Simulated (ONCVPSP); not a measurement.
Fm: ONCV pseudisation with PBE, scalar-relativistic reference atom.

Fm (Z = 100), optimised norm-conserving Vanderbilt (ONCV), made with ONCVPSP 4.0.1 (PBE, scalar-relativistic). Core [Xe] 4f14 5d10, reference 5f12 6s2 6p6 7s1 (charge +1). Waves: 6s+7s: rc 2.15 bohr, ncon 4, nbas 7, qcut 4.4 1/bohr, 2 projectors; 6p: rc 1.60 bohr, ncon 4, nbas 7, qcut 6.1 1/bohr, 2 projectors, debl 0.6 Ha; d scattering state at 0.32 Ha: rc 1.75 bohr, ncon 3, nbas 6, qcut 6.1 1/bohr, 2 projectors, debl 1.2 Ha; 5f: rc 1.25 bohr, ncon 5, nbas 9, qcut 16.3 1/bohr, 2 projectors, debl 3.7 Ha. Local part: polynomial inside 1.15 bohr (lpopt 4, dvloc0 -1 Ha). Core correction: Teter function, fcfact 2.25, rcfact 1.5.

In the p channel the program set the typed energies aside and used -1.167, 0.250 Ha. In the d channel the program set the typed energies aside and used 0.050, 1.250 Ha.

All-electron outer shells of the reference configuration (PBE, scalar-relativistic, ld1.x):

```tsv
shell	level (eV)	outermost node (bohr)	outermost maximum (bohr)
6s	-66.94	0.66	1.14
6p	-31.75	0.76	1.39
5f	-11.80	0.37	0.82
7s	-9.57	1.50	3.03
```

**Question.** Estimate the cutoffs (Ha) at which the residual kinetic energy of the hardest occupied pseudo-wave falls to 1 and 0.1 mHa per electron.

**Answer.** 83 Ha and 96 Ha.

**Question.** Does the potential have ghost states?

**Answer.** No bound ghost flagged; GHOST(+) flagged for p at 129.6 eV.

**Question.** Which valence shell sets the plane-wave cutoff?

**Answer.** 5f: 83 Ha for 1 mHa per electron, against 18 Ha for 6p.

Its largest configuration-test error is +6.0 meV (5f12 6s2 6p6 7s2). 3 of 4 tests not solved or not reliable.

Run time: the ONCVPSP run behind this took 8 s of wall time on one thread (processor not recorded).
